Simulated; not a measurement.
GaH5O (SMILES O.[GaH3]) moved off its minimum; all values from the program, cores frozen in correlated methods.
(charge 0, multiplicity 1)
```xyz
7

Ga    -0.4041     0.2024     0.0323
H     -0.7419     0.8662     1.3275
H      0.1352     1.3008    -1.2675
H     -1.2504    -0.9842    -0.6212
O      1.3334    -0.7581     0.3022
H      2.1180    -0.3014     0.6770
H      1.7638    -1.2962    -0.4855
```

**Question.** Give the forces (eV/Å), the total energy and the dipole at CCSD(T)/cc-pVTZ.

**Answer.** 
| atom | Fx | Fy | Fz |
|---|---|---|---|
| Ga1 | -0.386 | 0.994 | -3.225 |
| H2 | -0.139 | 0.493 | 1.498 |
| H3 | -0.336 | -0.854 | 1.146 |
| H4 | 0.069 | -0.141 | 0.207 |
| O5 | 3.303 | -1.950 | -1.696 |
| H6 | -0.848 | -0.176 | -0.180 |
| H7 | -1.662 | 1.634 | 2.250 |
Energy -2001.4530 hartree, dipole 5.28 D.
